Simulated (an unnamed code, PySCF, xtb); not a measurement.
Breaking the O3–H4 bond in BH3O2 (SMILES OBO) (multiplicity 1 held, fragments rigid). Energies count from the point at 0.965 Å.
Geometry at that point (charge 0, multiplicity 1):
```xyz
6

B     -0.3250    -0.2721    -0.2335
H     -1.1097    -0.9871    -0.7786
O     -0.2746     1.0316    -0.6053
H      0.3860     1.5368    -0.1152
O      0.5165    -0.7231     0.7449
H      0.4133    -1.6573     0.9449
```

```tsv
level	energy at R = 3.089 Å (eV)	cost
GFN2-xTB	5.755	-
R-HF/6-31G*	9.344	-
R-HF/cc-pVTZ	9.403	-
U-PBE/cc-pVTZ	4.983	-
R-B3LYP/cc-pVTZ	6.874	×0.7
U-wB97X-V/cc-pVTZ	5.143	-
R-MP2/6-31G*	5.574	-
R-MP2/cc-pVTZ	6.044	-
U-MP2/cc-pVTZ	5.426	-
R-CCSD/cc-pVTZ	5.977	-
U-CCSD(T)/cc-pVTZ	5.206	-
FIC-NEVPT4(SD) on CASSCF(4,3)/cc-pVTZ	5.219	-
FIC-MRCISD on CASSCF(4,3)/cc-pVTZ	5.089	-
FIC-MRCISD+Q on CASSCF(4,3)/cc-pVTZ	5.175	-
```

The rows run from 4.983 (U-PBE/cc-pVTZ) to 9.403 eV (R-HF/cc-pVTZ). R-CCSD ends too high at this length (5.977 eV, against 5.089 to 5.219 eV for the multireference rows), which is a failure of coupled cluster on a closed-shell reference for a nearly broken bond and not the bond's true energy.

R- and RO- levels are restricted; in cc, def2 and unpolarised 6-31G sets they are followed outwards from rest. Unrestricted levels (U-) break spin symmetry where that is lower. Active spaces are followed from a long bond inwards. Levels need not reach the same state.

Cores are frozen in the correlated methods. Rows in 6-31G* carry no dispersion term and start afresh at each structure (6-31G* with six Cartesian d functions). MP2/6-31G* freezes PySCF's default core.

Doubts at one or more of the structures used: a restricted determinant that unrestricted orbitals would lower (R-HF/6-31G*, R-HF/cc-pVTZ, R-B3LYP/cc-pVTZ, R-MP2/6-31G*, R-MP2/cc-pVTZ, R-CCSD/cc-pVTZ); a spin-contaminated determinant (U-PBE/cc-pVTZ, U-wB97X-V/cc-pVTZ, U-MP2/cc-pVTZ, U-CCSD(T)/cc-pVTZ); other coupled-cluster roots lie near (R-CCSD/cc-pVTZ); active orbitals that take no part (FIC-NEVPT4(SD) on CASSCF(4,3)/cc-pVTZ, FIC-MRCISD on CASSCF(4,3)/cc-pVTZ, FIC-MRCISD+Q on CASSCF(4,3)/cc-pVTZ).

The values were computed with the unnamed code (Gaussian orbitals); PySCF for 6-31G* rows; xtb for the GFN methods. Each number belongs to the level named beside it. The GFN methods have no spin term and hold the electronic entropy of 300 K.

Costs are rough ratios of core time to R-PBE/cc-pVTZ (about 3.0 s over the structures, on one shared machine); a dash marks a level with no comparable run of its own.

The unnamed code is a program for electronic structure.
